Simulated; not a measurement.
C4H12O4SW, that is [WS(OMe)4]- with one electron fewer. Total charge 0; triplet. Geometry PBE-D4/def2-SVP, that of the charge -1 doublet.

Cartesian coordinates in Å:
```
W -0.0860 -0.5623 -0.1491
S -0.4140 -2.6580 -0.7085
O 1.2823 0.2174 -1.3546
C 2.6721 0.1223 -1.2572
H 3.1579 1.0325 -1.6918
H 3.0591 -0.7611 -1.8269
H 3.0089 0.0112 -0.2000
O 1.3603 -0.4870 1.2072
C 1.2592 -0.7158 2.5812
H 0.2581 -0.4270 2.9789
H 2.0422 -0.1363 3.1330
H 1.4166 -1.7977 2.8252
O -1.2662 -0.1160 1.3810
C -2.6178 0.2360 1.3512
H -2.8687 0.8968 2.2202
H -3.2750 -0.6690 1.4243
H -2.8876 0.7688 0.4091
O -1.3463 0.5682 -1.1843
C -1.2107 1.0219 -2.4980
H -0.1418 1.1729 -2.7783
H -1.7551 1.9903 -2.6357
H -1.6474 0.2918 -3.2269
```

In the def2 sets W takes a core potential; there is no spin–orbit coupling. At PBE-D4/def2-SVP the gap within one spin of the charge 0 triplet nearly closes, so an electron or hole may be smeared out by delocalisation error.

Task: Estimate the α-spin orbital energies around the gap (eV) with PBE-D4/def2-SVP, PBE0-D4/def2-SVP, BHLYP-D4/def2-SVP.

Result: 
```csv
orbital,PBE-D4/def2-SVP,PBE0-D4/def2-SVP,BHLYP-D4/def2-SVP
HOMO−5,-6.74,-8.42,-10.03
HOMO−4,-6.56,-8.11,-9.61
HOMO−3,-6.54,-8.03,-9.37
HOMO−2,-6.53,-7.95,-9.19
HOMO−1,-6.39,-7.86,-9.04
HOMO,-3.55,-5.32,-6.99
LUMO,-2.34,-1.84,-1.13
LUMO+1,-2.20,-1.68,-0.82
LUMO+2,-1.42,-0.89,-0.17
LUMO+3,0.25,0.95,1.53
LUMO+4,0.99,1.90,2.49
LUMO+5,1.09,1.90,2.54
β HOMO,-6.17,-7.46,-8.74
β LUMO,-6.11,-5.83,-5.06
```

Wall times with 22 atoms in the input: PBE-D4/def2-SVP single point, 16 s; PBE0-D4/def2-SVP single point, 35 s; BHLYP-D4/def2-SVP single point, 39 s. They ran on 4 threads of Arm Neoverse V1. Launch command: `dft run in.yaml --threads 4 --pin off --events-out ev --progress --plain --max-ram 6963MiB`. The times give a sense of scale, and aren't a controlled comparison. The hosts were shared, and the program was a development build.
